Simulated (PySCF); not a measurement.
NMR parameters of W(CS)(CO)5

W(CS)(CO)5, C6O5SW, point group C4v.

Bonds: W1-C2 2.023 Å, W1-C4 2.105 Å, W1-C6 2.075 Å, W1-C8 2.075 Å, W1-C10 2.075 Å, W1-C12 2.076 Å, C2-S3 1.549 Å, C4-O5 1.141 Å, C6-O7 1.141 Å, C8-O9 1.141 Å, C10-O11 1.141 Å, C12-O13 1.141 Å.

GIAO calculations in PySCF 2.14.0 with density-fitted response routines on the PBE0-D3(BJ)/def2-SVP structure: isolated species, scalar relativity only through the core potential, equivalent atoms averaged; basis pcSseg-1 (def2-TZVP on W).

Problem. Give the isotropic shieldings (ppm) with KT2, PBE0.

Solution. 
| atoms | environment | KT2 | PBE0 |
| --- | --- | --- | --- |
| S3 | sulfur bonded to C | 207 | 143 |
| O5 | oxygen bonded to C | -70.3 | -90.1 |
| O7/O9/O11/O13 | oxygen bonded to C | -64.4 | -82.9 |
| C2 | carbon bonded to S, W | -103.9 | -146.1 |
| C6/C8/C10/C12 | carbon bonded to O, W | -6.3 | -27.6 |
| C4 | carbon bonded to O, W | -4.7 | -27.4 |
| HOMO–LUMO gap (eV) | – | 3.04 | 4.48 |

Problem. And the chemical shifts, against references computed in the same way?

Solution. 
```csv
atoms,"nucleus, reference",KT2,PBE0
S3,"33S, CS2",312,352
O5,"17O, H2O",401.0,424.7
O7/O9/O11/O13,"17O, H2O",395.1,417.5
C2,"13C, TMS",287.1,330.5
C6/C8/C10/C12,"13C, TMS",189.5,212.0
C4,"13C, TMS",188.0,211.8
```

Problem. Which part of the shielding of S3 depends on the functional?

Solution. Diamagnetic: KT2 1060, PBE0 1058 ppm; paramagnetic: KT2 -853, PBE0 -915 ppm. The diamagnetic part, set mainly by inner electrons, hardly moves; the paramagnetic part goes with low-lying magnetically allowed excitations and carries the spread.

W is described by an effective core potential, so it has no shielding of its own here; spin–orbit effects on the atoms bonded to it, which can be large, are absent, and the values of these neighbours are rough. Unscaled 17O shifts of doubly bonded oxygen tend to come out too high, by tens of ppm or more. Experimental scales use liquid or dissolved standards, which lie at an offset from isolated H2O (liquid H2O: subtract about 36 ppm).

Wall-clock times with 13 atoms in the input: KT2/pcSseg-1 W:def2-TZVP NMR shielding, 3 min; PBE0/pcSseg-1 W:def2-TZVP NMR shielding, 3.3 min. They ran on one thread of AMD EPYC. Each time covers all that its run computed. The hosts were shared with other jobs.
